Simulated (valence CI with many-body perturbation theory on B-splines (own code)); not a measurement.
Level structure of Cn XXX

Level of theory: valence CI with perturbative core correlation (CI+MBPT): five valence electrons over a frozen Dirac-Fock core [Xe] 4f14 5d10, a basis of 7 s, 7 p, 7 d, 7 f, 4 g, 2 h functions for each j, with the one-electron correlation potential Σ1 (screened to all orders), the two-electron term Σ2, the three-electron term Σ3, Breit, model QED; selected single and double excitations, second order for the rest, scaled by the run's own slope (own B-spline code, finite nucleus).

No measured spectrum was set against this ion. As an estimate, large intervals hold to a few tenths of a per cent, small ones and those within an open d or f shell to about a per cent. Among the levels kept, up to 890 cm⁻¹ of a level comes from second order outside the variational space, and about a tenth of that is noise between levels of different J, which matters for small intervals. The start configuration was taken from a lighter ion of the sequence.

Levels 1 to 45 of 207, with energies above the lowest level, (5f5/2^5) J=5/2. "Leading %" is the weight of the configuration and term that name the level; weights of strongly mixed levels are sums over their largest components and can fall short. In the jj column 3d3/2^4 stands for four electrons in 3d with j = 3/2. Lifetimes count E1, E2, E3, M1 and M2 decay at the calculated energies, and are blank where another channel may lead or the interval is too uncertain; long ones can be off by a factor of two.

| No. | Configuration | Term | J | E (cm⁻¹) | Leading % | Lifetime | Second component | Leading jj |
| --- | --- | --- | --- | --- | --- | --- | --- | --- |
| 1 | 5f5 | 4G° | 5/2 | 0.0 | 35 |  | 20 % 5f5 6H° | 5f5/2^5 (93 %) |
| 2 | 5f4.6s | 6I | 7/2 | 12927 | 51 | 75.3 ms | 35 % 5f4.6s 4H | 5f5/2^4 6s (87 %) |
| 3 | 5f4.6s | 6I | 9/2 | 26530 | 28 | 10.9 ms | 23 % 5f4.6s 4H | 5f5/2^4 6s (87 %) |
| 4 | 5f4.6s | 4F | 3/2 | 38054 | 41 | 126 μs | 18 % 5f4.6s 6G | 5f5/2^4 6s (94 %) |
| 5 | 5f4.6s | 4F | 5/2 | 42889 | 23 | 160 μs | 17 % 5f4.6s 4D | 5f5/2^4 6s (92 %) |
| 6 | 5f5 | 6H° | 7/2 | 50509 | 45 | 180 μs | 35 % 5f5 4G° | 5f5/2^4 5f7/2 (94 %) |
| 7 | 5f5 | 6H° | 5/2 | 55765 | 32 | 213 μs | 14 % 5f5 4D° | 5f5/2^4 5f7/2 (90 %) |
| 8 | 5f5 | 4F° | 3/2 | 58891 | 36 | 319 μs | 34 % 5f5 6F° | 5f5/2^4 5f7/2 (95 %) |
| 9 | 5f5 | 6F° | 1/2 | 65418 | 43 | 5.73 ms | 34 % 5f5 4D° | 5f5/2^4 5f7/2 (89 %) |
| 10 | 5f3.6s2 | 4I° | 9/2 | 66930 | 54 | 2.25 ms | 26 % 5f3.6s2 2H° | 5f5/2^3 6s^2 (83 %) |
| 11 | 5f4.6s | 6I | 11/2 | 71183 | 63 | 230 μs | 17 % 5f4.6s 4H | 5f5/2^3 5f7/2 6s (88 %) |
| 12 | 5f5 | 6H° | 9/2 | 71585 | 28 | 794 μs | 15 % 5f5 2H° | 5f5/2^4 5f7/2 (73 %) |
| 13 | 5f5 | 2L° | 15/2 | 72211 | 27 |  | 22 % 5f5 2K° | 5f5/2^4 5f7/2 (97 %) |
| 14 | 5f4.6s | 6I | 9/2 | 73061 | 51 | 189 μs | 13 % 5f4.6s 2H | 5f5/2^3 5f7/2 6s (81 %) |
| 15 | 5f5 | 4I° | 11/2 | 77075 | 22 | 4.39 ms | 17 % 5f5 4K° | 5f5/2^4 5f7/2 (88 %) |
| 16 | 5f4.6s | 6F | 1/2 | 79733 | 67 | 481 μs | 29 % 5f4.6s 4D | 5f5/2^3 5f7/2 6s (95 %) |
| 17 | 5f5 | 4L° | 13/2 | 80279 | 20 | 121 ms | 20 % 5f5 4I° | 5f5/2^4 5f7/2 (88 %) |
| 18 | 5f5 | 6F° | 7/2 | 82020 | 24 | 898 μs | 17 % 5f5 4F° | 5f5/2^4 5f7/2 (75 %) |
| 19 | 5f4.6s | 4G | 7/2 | 82405 | 27 | 154 μs | 23 % 5f4.6s 6I | 5f5/2^3 5f7/2 6s (87 %) |
| 20 | 5f4.6s | 4P | 1/2 | 83850 | 45 | 50.5 ms | 31 % 5f4.6s 6D | 5f5/2^4 6s (89 %) |
| 21 | 5f4.6s | 6F | 3/2 | 85632 | 37 | 33.4 μs | 26 % 5f4.6s 6G | 5f5/2^3 5f7/2 6s (94 %) |
| 22 | 5f4.6s | 6I | 13/2 | 87994 | 36 | 3.96 ms | 32 % 5f4.6s 4K | 5f5/2^3 5f7/2 6s (84 %) |
| 23 | 5f4.6s | 6G | 5/2 | 88637 | 41 | 172 μs | 26 % 5f4.6s 4G | 5f5/2^3 5f7/2 6s (96 %) |
| 24 | 5f5 | 4G° | 9/2 | 91999 | 17 | 269 μs | 17 % 5f5 2G° | 5f5/2^4 5f7/2 (77 %) |
| 25 | 5f4.6s | 4I | 9/2 | 92944 | 43 | 168 μs | 14 % 5f4.6s 4G | 5f5/2^3 5f7/2 6s (97 %) |
| 26 | 5f3.6s2 | 2D° | 3/2 | 93119 | 40 | 18.8 μs | 33 % 5f3.6s2 4F° | 5f5/2^3 6s^2 (94 %) |
| 27 | 5f4.6s | 4K | 15/2 | 94393 | 31 | 3.38 ms | 22 % 5f4.6s 4L | 5f5/2^3 5f7/2 6s (90 %) |
| 28 | 5f4.6s | 6F | 7/2 | 94487 | 35 | 81.4 μs | 25 % 5f4.6s 4F | 5f5/2^3 5f7/2 6s (92 %) |
| 29 | 5f4.6s | 4P | 5/2 | 96725 | 27 | 209 μs | 24 % 5f4.6s 6S | 5f5/2^3 5f7/2 6s (91 %) |
| 30 | 5f4.6s | 4K | 11/2 | 97161 | 46 | 452 μs | 28 % 5f4.6s 4I | 5f5/2^3 5f7/2 6s (93 %) |
| 31 | 5f5 | 4P° | 5/2 | 98213 | 19 | 127 μs | 15 % 5f5 2D° | 5f5/2^4 5f7/2 (78 %) |
| 32 | 5f4.6s | 4K | 17/2 | 101250 | 27 | 29.1 ms | 23 % 5f4.6s 2L | 5f5/2^3 5f7/2 6s (91 %) |
| 33 | 5f5 | 4G° | 11/2 | 102720 | 25 | 759 μs | 21 % 5f5 2H° | 5f5/2^4 5f7/2 (76 %) |
| 34 | 5f4.6s | 4L | 13/2 | 104600 | 37 | 409 μs | 30 % 5f4.6s 2K | 5f5/2^3 5f7/2 6s (90 %) |
| 35 | 5f4.6s | 2G | 7/2 | 105390 | 34 | 16.8 μs | 18 % 5f4.6s 6G | 5f5/2^3 5f7/2 6s (88 %) |
| 36 | 5f4.6s | 4F | 3/2 | 105930 | 34 | 75.6 μs | 33 % 5f4.6s 2D | 5f5/2^3 5f7/2 6s (93 %) |
| 37 | 5f4.6s | 2L | 15/2 | 106780 | 33 | 1.55 ms | 33 % 5f4.6s 4M | 5f5/2^3 5f7/2 6s (95 %) |
| 38 | 5f5 | 4P° | 3/2 | 107170 | 27 | 447 μs | 19 % 5f5 6P° | 5f5/2^4 5f7/2 (87 %) |
| 39 | 5f3.6s2 | 4G° | 5/2 | 109870 | 35 | 32.3 μs | 27 % 5f3.6s2 2F° | 5f5/2^3 6s^2 (74 %) |
| 40 | 5f4.6s | 4G | 5/2 | 110180 | 42 | 3.30 μs | 12 % 5f4.6s 4F | 5f5/2^3 5f7/2 6s (92 %) |
| 41 | 5f4.6s | 2F | 5/2 | 110880 | 29 | 31.9 μs | 19 % 5f4.6s 4G | 5f5/2^3 5f7/2 6s (89 %) |
| 42 | 5f4.6s | 4G | 11/2 | 112670 | 27 | 182 μs | 16 % 5f4.6s 2H | 5f5/2^3 5f7/2 6s (85 %) |
| 43 | 5f4.6s | 4F | 3/2 | 114810 | 21 | 7.80 μs | 19 % 5f4.6s 2P | 5f5/2^3 5f7/2 6s (94 %) |
| 44 | 5f5 | 6H° | 9/2 | 117010 | 29 | 45.0 μs | 22 % 5f5 4I° | 5f5/2^3 5f7/2^2 (84 %) |
| 45 | 5f4.6s | 4I | 9/2 | 118070 | 27 | 85.0 μs | 17 % 5f4.6s 2H | 5f5/2^3 5f7/2 6s (94 %) |

Where two levels of one J and parity lie close, their mixing, g and order are uncertain.

The ionisation energy to 5f4 5I_4 of the next ion comes out as 796.92 eV. All 207 levels together are meant to be complete up to 215520 cm⁻¹.

The run behind this took 22 min (wall time) on one thread of Intel Xeon at 2.3 GHz. The host was shared with other jobs.
